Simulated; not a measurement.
Values are calculated unless marked as measured or tabulated.
All-electron atom: the curium ion Cm58+ in [Kr] 4d2.

Level of theory: Dirac Kohn-Sham, relativistic LDA (MacDonald-Vosko exchange, VWN5 correlation), spin-unpolarised, spherical densities, finite nucleus; open shells fill j = l - 1/2 first; Fermi nuclear charge, rms radius 5.8153 fm (a radial shooting solver on a logarithmic mesh with Libxc functionals).

Energy parts (eV):
total: -777632.02
kinetic: 986478.00
electron-nucleus: -1897381.66
Hartree: 141121.49
exchange-correlation: -7849.86

Orbitals (lengths in bohr, moments of r in powers of bohr; <r^-3> diverges for s and p1/2; r(max) is where P^2 peaks; r(90%) holds 90 % of the orbital's charge):
orbital  occ.  eigenvalue (eV)  <1/r>  <r^-3>    r(max)  r(90%)  small-component weight
1s1/2       2        -130624.4  131.6       -  0.007561  0.0240                1.39e-01
2s1/2       2        -27485.38  33.63       -   0.04570  0.0843                3.32e-02
2p1/2       2        -26696.69  33.60       -   0.03220  0.0727                3.34e-02
2p3/2       4        -22029.99  23.89   40910   0.04161  0.0869                2.78e-02
3s1/2       2        -9366.336  12.37       -    0.1284   0.202                1.18e-02
3p1/2       2        -9012.067  12.28       -    0.1184   0.194                1.17e-02
3p3/2       4        -7889.125  9.701   10730    0.1365   0.218                1.02e-02
3d3/2       4        -7343.887  9.586    1925    0.1042   0.194                1.00e-02
3d5/2       6        -7117.562  9.088    1449    0.1090   0.201                9.61e-03
4s1/2       2        -4415.890  5.866       -    0.2722   0.391                5.26e-03
4p1/2       2        -4256.752  5.788       -    0.2661   0.387                5.18e-03
4p3/2       4        -3878.996  4.888    3763    0.2947   0.423                4.65e-03
4d3/2       2        -3638.776  4.771   676.2    0.2767   0.412                4.48e-03
4d5/2       0        -3562.076  4.595   500.7    0.2842   0.421                4.36e-03

The highest occupied level is 4d3/2 at -3638.8 eV. Summed over all electrons, <r^2> = 1.317 bohr^2, which gives a Langevin (diamagnetic) susceptibility term of -1.04 x 10^-6 cm^3/mol. The electron density at the nucleus is 8.513e+06 e/bohr^3. For comparison, the ionisation energy in NIST's Atomic Spectra Database is 3679 eV (theoretical). In exact Kohn-Sham theory the highest level is minus the ionisation energy, but local and semilocal functionals leave it too shallow, through self-interaction and a potential that decays too fast; potentials with the right tail come closer.

Beside tabulated values, note that spin-unpolarised runs miss the spin-polarisation part of the exchange energy of open shells.

Time and hardware: the run behind this took 0.1 s on one thread (processor not recorded).
